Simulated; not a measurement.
Reaction (formal exchange of groups at the Si–O bond): `O[SiH2]OCF` + `[CH3][Ga]1[CH2][S]1` → `O[SiH2][Ga]1[CH2][S]1` + `COCF`

Gas-phase electronic energies from the program, PBE0-D4/def2-TZVP geometries. CCSD(T)/CBS adds triple-zeta CCSD(T) − MP2 to the extrapolated MP2 energy (def2 sets, frozen cores). Functionals use def2-TZVPP. B3LYP here is the variant with VWN-RPA as its local correlation; programs differ in this. For Ga outer-core shells are correlated without core-valence functions, which leaves a few kJ/mol of doubt a bond. Scalar relativity is left out up to krypton. One conformer a species, not always the lowest.

`O[SiH2]OCF`:

```xyz
10

O    -1.046   -0.318    1.619
Si   -0.056    0.778    0.905
O     0.852    0.093   -0.295
C     0.359   -0.587   -1.382
F    -0.310    0.270   -2.223
H    -0.651   -0.984    2.183
H     0.962    1.303    1.842
H    -0.956    1.820    0.376
H    -0.354   -1.366   -1.088
H     1.200   -1.007   -1.939
```

`[CH3][Ga]1[CH2][S]1`:

```xyz
9

C     0.968    1.580    0.216
Ga    0.071   -0.117   -0.022
C    -1.277   -1.491   -0.186
S     0.448   -2.228   -0.390
H     1.545    1.807   -0.682
H     0.258    2.385    0.403
H     1.660    1.504    1.056
H    -1.795   -1.867    0.692
H    -1.879   -1.572   -1.087
```

`O[SiH2][Ga]1[CH2][S]1`:

Cartesian coordinates in Å:
```
O 2.337 0.842 -1.192
Si 0.810 0.390 -1.615
Ga -0.581 -0.074 0.262
C -1.294 -0.502 2.026
S -2.678 -0.357 0.785
H 2.859 0.242 -0.659
H 0.801 -0.833 -2.464
H 0.249 1.532 -2.371
H -1.179 -1.503 2.431
H -1.323 0.262 2.797
```

`COCF`:

Z-matrix (Å, degrees):
```
C
O 1 1.414
H 1 1.097 2 110.8
H 1 1.089 2 107.0 3 118.9
H 1 1.093 2 111.3 3 -121.6
C 2 1.362 1 114.0 3 55.1
F 6 1.383 2 111.4 1 70.0
H 6 1.099 2 112.1 1 -48.8
H 6 1.091 2 107.6 1 -172.1
```

```tsv
level	ΔE (kcal/mol)
B3LYP-D4	36.1
HF/CBS(def2)	41.0
```

(1) What does CCSD(T)/CBS give? (Best estimate.)

Largest T1 diagnostic among the species: 0.015.

Results:

(1) The calculation gave: +38.8 kcal/mol. The listed levels differ from it by -2.7, 2.2 kcal/mol.

From PBE to PBE0 (25 % exact exchange), in def2-TZVPP and without D4, ΔE moves by +2.7 kcal/mol.

CCSD(T)/CBS has its own doubt, a few kJ/mol and more with outer-core shells, so smaller differences from it don't rank the levels.

Wall times of runs on species here (9 to 10 atoms): PBE0-D4/def2-TZVPP single point (4 runs), 1.4 to 6 s each; B3LYP-D4/def2-TZVPP single point (4 runs), 1.8 to 9 s each; PBE0-D4/def2-TZVP relaxation (4 runs), 11 s to 3.9 min each; CCSD(T)/def2-TZVPP single point (4 runs), 43 s to 4.6 min each; PBE0-D4/def2-TZVP vibrational analysis (3 runs), 52 s to 4.1 min each. They ran on 2 to 4 threads of Arm Neoverse N1 or Arm Neoverse V1 (where recorded). Some hosts were shared, and the program was a development build.
